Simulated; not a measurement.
Values are calculated unless marked as measured or tabulated.
Sr IV, 35 electrons, occupied as [Ar] 3d10 4s1.5 4p5 4d0.5 (fractional occupations, a model configuration). Code: a radial shooting solver on a logarithmic mesh with Libxc functionals. Model: scalar-relativistic Kohn-Sham, LDA (Slater exchange, Perdew-Wang correlation), spin-polarised, spherical densities, finite nucleus; open shells are filled with parallel spins first (spin-orbit coupling, left out, can overturn this in heavy ions); Fermi nuclear charge, rms radius 4.224 fm.

Normalised radial functions P(r) = r R(r), r in bohr:

r	4s up	4p up
0.004485	0.0970	0.0049
0.006744	0.1307	0.0102
0.01014	0.1671	0.0211
0.01525	0.1956	0.0421
0.02293	0.1949	0.0806
0.03449	0.1325	0.1431
0.05186	-0.0171	0.2262
0.07799	-0.2234	0.2932
0.1182	-0.3374	0.2537
0.1778	-0.1383	0.0153
0.2674	0.3279	-0.3427
0.4021	0.5146	-0.4550
0.6046	-0.0391	-0.0180
0.9093	-0.8300	0.6705
1.367	-0.9477	0.9241
2.056	-0.4496	0.5695
3.092	-0.0828	0.1544
4.65	-0.0043	0.0140
6.993	0.0000	0.0003

4s up: eigenvalue -71.520 eV, 3 radial nodes at r = 0.0500, 0.203, 0.593 bohr, <r> = 1.31 bohr, 90 % of the charge inside 1.92 bohr. 4p up: eigenvalue -52.471 eV, 2 radial nodes at r = 0.181, 0.611 bohr, <r> = 1.48 bohr, 90 % of the charge inside 2.18 bohr.

Run time: the calculation behind this took 0.19 s on one thread (processor not recorded).
